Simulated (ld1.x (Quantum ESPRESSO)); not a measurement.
## Scattering properties, ultrasoft potential for Eu

Eu, ultrasoft, made with ld1.x (Quantum ESPRESSO) 7.5 (PBE, scalar-relativistic). Core [Kr] 4d10, reference 4f6.5 5s2 5p6 5d0.5 6s2 6p0. Waves: 5s (bound): rcut 2.20, rcutus 2.70 bohr; 6s (bound): rcut 2.20, rcutus 2.70 bohr; 5p (bound): rcut 2.95, rcutus 3.10 bohr; 6p (bound, empty): rcut 2.95, rcutus 3.10 bohr; 5d (bound): rcut 2.70, rcutus 3.20 bohr; 5d channel at 2.95 Ry: rcut 2.70, rcutus 3.20 bohr; 4f (bound): rcut 1.00, rcutus 1.10 bohr; 4f channel at 3.3 Ry: rcut 1.00, rcutus 1.10 bohr. Local part: all-electron potential smoothed inside 1.52 bohr (lloc = -1). Core correction: Bessel-smoothed model core inside 0.90 bohr. Augmentation charge: PSQ, radius 0.70 bohr.

The phase is arctan(r·u′/u) with u = r·R(r), unwrapped; energies in Ry, scanned from -5 to 5 Ry. A pole is an energy at which the radial function vanishes at the test radius. The pseudo phase is shifted by a multiple of π to meet the all-electron one at the reference energy, and phase errors are pseudo minus all-electron; the curves can meet again beyond the range given. Levels narrower than the energy grid can be missing from the lists of poles.

Q: For each channel, where are the poles, and over which energies does the pseudopotential scatter like the atom?

A:

```tsv
channel	radius (bohr)	reference energy (Ry)	poles, all-electron	poles, pseudo	unbroken range about the reference energy with phases within 0.05 rad	phase error 1 Ry above the reference energy (rad)
s	3.49	-0.28	-3.40, 1.16	-3.40, 1.83	below 0.2	+0.061
p	3.49	-0.09	-1.81, 2.11	-1.80, -1.12, 1.14	-0.7 to 0.1	-0.232
d	3.49	-0.15	0.25, 3.88	0.24, 3.84	below 1.6	-0.007
f	3.49	-0.40	-0.38, 2.41	-0.38, 2.41	the whole range	+0.000
```

The ghost test of this file was not conclusive. Its overlap operator is not positive definite in a basis up to 400 Ry (lowest eigenvalue s -0.04, p -0.69), so the file is unfit for use: the generalised eigenproblem breaks down once the basis is large enough, and its test numbers describe a broken file.

Phases in the f channel:

| E (Ry) | all-electron | pseudo |
| --- | --- | --- |
| -5.00 | 1.448 | 1.448 |
| -4.48 | 1.442 | 1.442 |
| -3.96 | 1.435 | 1.435 |
| -3.44 | 1.426 | 1.426 |
| -2.92 | 1.415 | 1.415 |
| -2.40 | 1.402 | 1.402 |
| -1.88 | 1.385 | 1.385 |
| -1.36 | 1.360 | 1.360 |
| -0.84 | 1.321 | 1.321 |
| -0.32 | -1.798 | -1.798 |
| 0.20 | -1.960 | -1.960 |
| 0.72 | -2.304 | -2.304 |
| 1.24 | -3.840 | -3.840 |
| 1.76 | -4.511 | -4.511 |
| 2.28 | -4.685 | -4.684 |
| 2.80 | -4.787 | -4.787 |
| 3.32 | -4.904 | -4.904 |
| 3.84 | -5.219 | -5.218 |
| 4.36 | -7.045 | -7.044 |
| 4.88 | -7.621 | -7.621 |

The run behind this needed 1.4 s of wall time on one thread (processor not recorded).
